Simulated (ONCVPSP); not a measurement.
Building the ONCV potential for No (Z = 102) (LDA (Perdew-Wang 92), scalar-relativistic).

Input for ONCVPSP 4.0.1:

```
# ATOM AND REFERENCE CONFIGURATION
# atsym  z   nc   nv     iexc    psfile
  No 102.00   14    2  -001012      upf
#
#   n    l    f
    1    0    2.00
    2    0    2.00
    2    1    6.00
    3    0    2.00
    3    1    6.00
    3    2   10.00
    4    0    2.00
    4    1    6.00
    4    2   10.00
    4    3   14.00
    5    0    2.00
    5    1    6.00
    5    2   10.00
    5    3   14.00
    6    0    2.00
    6    1    6.00
#
# PSEUDOPOTENTIAL AND OPTIMIZATION
# lmax
    2
#
#   l,   rc,      ep,       ncon, nbas, qcut
    0    2.10    0.00    4    8    6.00
    1    2.40    0.00    3    6    6.00
    2    2.40    0.26    3    6    4.60
#
# LOCAL POTENTIAL
# lloc, lpopt,  rc(5),   dvloc0
    0    5    2.10    0.00
#
# VANDERBILT-KLEINMAN-BYLANDER PROJECTORs
# l, nproj, debl
    0    0    1.30
    1    2    0.80
    2    2    1.60
#
# MODEL CORE CHARGE
# icmod, fcfact, rcfact
    0    0.00    0.00
#
# LOG DERIVATIVE ANALYSIS
# epsh1, epsh2, depsh
   -4.00    5.00    0.02
#
# OUTPUT GRID
# rlmax, drl
    6.00    0.01
#
# TEST CONFIGURATIONS
# ncnf
    4
# nvcnf
#   n    l    f
    3
    6    0    2.00
    6    1    6.00
    7    0    2.00
#
    3
    6    0    2.00
    6    1    6.00
    7    0    1.00
#
    3
    6    0    2.00
    6    1    6.00
    7    0    1.50
#
    4
    6    0    2.00
    6    1    6.00
    6    2    0.50
    7    0    1.50
#
```

Command:

```bash
oncvpsp.x < No.dat > No.out
```

Resulting log (shortened: citation, most of the input echo, consistency checks and plot data are left out):

```
ONCVPSP  (Optimized Norm-Conservinng Vanderbilt PSeudopotential)
scalar-relativistic version 4.0.1

#   n    l    f        energy (Ha)
    1    0    2.00    -5.5263962E+03
    2    0    2.00    -1.0771146E+03
    2    1    6.00    -8.5492940E+02
    3    0    2.00    -2.8081857E+02
    3    1    6.00    -2.2065495E+02
    3    2   10.00    -1.7721335E+02
    4    0    2.00    -7.5920607E+01
    4    1    6.00    -5.6393552E+01
    4    2   10.00    -3.9849723E+01
    4    3   14.00    -2.3320996E+01
    5    0    2.00    -1.7982931E+01
    5    1    6.00    -1.1668505E+01
    5    2   10.00    -5.9440794E+00
    5    3   14.00    -7.7926882E-01
    6    0    2.00    -2.9284396E+00
    6    1    6.00    -1.5113107E+00

Reference configufation results
  iterations    31
  all-electron total energy (Ha)   -3.65741216D+04

Begin loop to  construct optimized pseudo wave functions
and semi-local pseudopoentials for all angular momenta

Calculating optimized projector #   1

 for l=   0

    Fraction of norm inside rc  0.975946
    Optimizing pswf for qcut=   6.00 a_B^-1,  ecut=  17.98 Ha
    Residual kinetic energy error=  2.12D-06 Ha

    Energy error per electron        Cutoff
         Ha          eV             Ha
         0.01000     0.27211        8.53
         0.00100     0.02721       12.22
         0.00010     0.00272       14.66
         0.00001     0.00027       16.65

WARNING wellstate: negative energy specified for n= 7 l=  1
WARNING scattering state with energy  0.25000000
WARNING will be used for the first projector

   Wellstate for l =  1  n =  8
     eigenvalue =   0.2500
     asymptotic potential =   0.7500
     half-point radius =  5.7129

Calculating optimized projector #   1

 for l=   1

    Fraction of norm inside rc  0.931859
    Optimizing pswf for qcut=   6.01 a_B^-1,  ecut=  18.04 Ha
    Residual kinetic energy error=  2.78D-07 Ha

    Energy error per electron        Cutoff
         Ha          eV             Ha
         0.01000     0.27211        5.32
         0.00100     0.02721        6.84
         0.00010     0.00272        9.80
         0.00001     0.00027       13.89

Calculating optimized projector #   2

 for l=   1

    Fraction of norm inside rc  0.092591
    Optimizing pswf for qcut=   6.01 a_B^-1,  ecut=  18.04 Ha
    Residual kinetic energy error=  2.67D-07 Ha

    Energy error per electron        Cutoff
         Ha          eV             Ha
         0.01000     0.27211        4.63
         0.00100     0.02721        6.24
         0.00010     0.00272       11.64
         0.00001     0.00027       14.78

WARNING wellstate: moderately localized bound state found for n= 6 l=  2
WARNING scattering state with energy  0.05000000
WARNING will be used for the first projector

   Wellstate for l =  2  n =  7
     eigenvalue =   0.0500
     asymptotic potential =   0.5500
     half-point radius =  5.5054

   Wellstate for l =  2  n =  8
     eigenvalue =   1.6500
     asymptotic potential =   2.1500
     half-point radius =  4.0399

Calculating optimized projector #   1

 for l=   2

    Fraction of norm inside rc  0.178427
    Optimizing pswf for qcut=   4.60 a_B^-1,  ecut=  10.58 Ha
    Residual kinetic energy error=  3.34D-06 Ha

    Energy error per electron        Cutoff
         Ha          eV             Ha
         0.01000     0.27211        5.01
         0.00100     0.02721        6.93
         0.00010     0.00272        8.58
         0.00001     0.00027        9.95

Calculating optimized projector #   2

 for l=   2

    Fraction of norm inside rc  0.129907
    Optimizing pswf for qcut=   4.60 a_B^-1,  ecut=  10.58 Ha
    Residual kinetic energy error=  6.63D-05 Ha

    Energy error per electron        Cutoff
         Ha          eV             Ha
         0.01000     0.27211        6.19
         0.00100     0.02721        8.04
         0.00010     0.00272       10.30
         0.00001     0.00027       16.42

Construct Vanderbilt / Kleinmman-Bylander projectors

B matrix Hermiticity error, ll=   1
   1   2   -1.6949E-04

  Orthonormal projector coefficients  1.3709E+00  6.8701E-01

B matrix Hermiticity error, ll=   2
   1   2    8.8687E-05

  Orthonormal projector coefficients  1.5107E+00  7.3546E-01

Pseudoatom total energy  -33.798910

Diagnostic tests using Vanderbilt-Kleinman-Bylander pseudopotentials
  1 or more projectors used as specified by nproj input data

   l    rcore       rmatch      e in        delta e   norm test  slope test

   0   2.1027713   2.1666160  -2.9284396   0.0000011   1.0000074   0.9999930

   1   2.4129348   2.4861967  -1.5113107  -0.0000010   1.0001500   1.0001507
   1   2.4129348   2.4861967   0.2500000   0.0000281   1.0001519   1.0001519

   2   2.4129348   2.4861967   0.0500000   0.0000008   1.0001371   1.0001371
   2   2.4129348   2.4861967   1.6500000   0.0000505   1.0002082   1.0002082

 Testing for bound ghosts
   n   l    E NL Schr. Eq   E Basis Diag.   E Cutoff

   2   1       -1.511312       -1.511293     26.86

   3   2       -0.482904       -0.481748     32.79

 Testing for highly-localized positive-energy ghosts
       l    <radius>/rc     E Basis Diag.   E Cutoff

Test configuration 0

   n   l     f        eae           eps        diff
   1   0  2.0000-5526.39616157
   2   0  2.0000-1077.11456635
   2   1  6.0000 -854.92939905
   3   0  2.0000 -280.81857478
   3   1  6.0000 -220.65495287
   3   2 10.0000 -177.21334971
   4   0  2.0000  -75.92060708
   4   1  6.0000  -56.39355182
   4   2 10.0000  -39.84972308
   4   3 14.0000  -23.32099571
   5   0  2.0000  -17.98293057
   5   1  6.0000  -11.66850456
   5   2 10.0000   -5.94407943
   5   3 14.0000   -0.77926882
   6   0  2.0000   -2.92843957   -2.92843848    1.09D-06
   6   1  6.0000   -1.51131072   -1.51131168   -9.64D-07

    Total energies and differences
      AE_ref= -3.65741216D+04  AE_tst= -3.65741216D+04  dif=  0.00D+00
      PS_ref= -3.37989102D+01  PS_tst= -3.37989102D+01  dif= -2.84D-14
      PSP excitation error=  2.84D-14

Test configuration 1

psatom: WARNING lschvkbb convergence error n,l,iter=   2   0   2
ea(ii),et,emin,emax -5.981748E-01 -6.579923E-01 -6.579923E-01 -6.579923E-01
run_config: WARNING for fully non-local PS atom, stg. 2
 WARNING no output for configuration 2

Test configuration 2

psatom: WARNING lschvkbb convergence error n,l,iter=   2   0   2
ea(ii),et,emin,emax -5.981748E-01 -6.579923E-01 -6.579923E-01 -6.579923E-01
run_config: WARNING for fully non-local PS atom, stg. 2
 WARNING no output for configuration 3

Test configuration 3

psatom: WARNING lschvkbb convergence error n,l,iter=   2   0   2
ea(ii),et,emin,emax -5.981748E-01 -6.579923E-01 -6.579923E-01 -6.579923E-01
run_config: WARNING for fully non-local PS atom, stg. 2
 WARNING no output for configuration 4

Test configuration 4

psatom: WARNING lschvkbb convergence error n,l,iter=   2   0   2
ea(ii),et,emin,emax -5.981748E-01 -6.579923E-01 -6.579923E-01 -6.579923E-01
run_config: WARNING for fully non-local PS atom, stg. 2
 WARNING no output for configuration 5
```

The run took about 3.6 s on one core of a shared server CPU.
